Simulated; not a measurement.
U IV, 89 electrons, occupied as [Rn] 5f3.

Method: scalar-relativistic Kohn-Sham, PBEsol, spin-polarised, spherical densities, finite nucleus; open shells are filled with parallel spins first (spin-orbit coupling, left out, can overturn this in heavy ions); Fermi nuclear charge, rms radius 5.8571 fm; computed with a radial shooting solver on a logarithmic mesh with Libxc functionals.

Energy parts (eV):
| part | energy |
|---|---|
| total | -760647.32 |
| kinetic | 893181.97 |
| electron-nucleus | -1922425.47 |
| Hartree | 281230.91 |
| exchange-correlation | -12634.73 |

Orbitals (lengths in bohr, moments of r in powers of bohr; r(max) is where P^2 peaks):
orbital,occ.,eigenvalue (eV),<1/r>,r(max)
1s down,1,-115905.1,122.5,0.008134
1s up,1,-115905.1,122.5,0.008134
2s up,1,-21693.26,28.88,0.04833
2s down,1,-21693.25,28.88,0.04833
2p up,3,-18043.58,24.15,0.04127
2p down,3,-18043.58,24.15,0.04127
3s up,1,-5494.462,10.65,0.1368
3s down,1,-5494.199,10.65,0.1368
3p up,3,-4480.639,9.317,0.1395
3p down,3,-4480.366,9.318,0.1395
3d up,5,-3597.036,8.646,0.1140
3d down,5,-3596.823,8.647,0.1140
4s up,1,-1416.529,4.649,0.3046
4s down,1,-1416.347,4.649,0.3046
4p up,3,-1085.089,4.092,0.3254
4p down,3,-1084.932,4.092,0.3255
4d up,5,-750.3713,3.696,0.3285
4d down,5,-750.2002,3.696,0.3286
4f up,7,-395.5218,3.353,0.2854
4f down,7,-395.2593,3.353,0.2854
5s up,1,-332.6851,2.095,0.6334
5s down,1,-331.7852,2.098,0.6330
5p up,3,-230.2566,1.807,0.7040
5p down,3,-229.0522,1.811,0.7032
5d up,5,-122.2307,1.495,0.7973
5d down,5,-120.6865,1.500,0.7956
6s up,1,-71.1875,0.8998,1.348
6s down,1,-69.4784,0.8953,1.350
6p up,3,-46.1509,0.7262,1.603
6p down,3,-44.7824,0.7191,1.610
5f up,3,-26.4668,0.9416,1.060
5f down,0,-24.8106,0.9330,1.058

The highest occupied level is 5f up at -26.467 eV. The electron density at the nucleus is 6.756e+06 e/bohr^3 (large components only).

Timing: the run behind this took 0.31 s of wall time on one thread (processor not recorded).
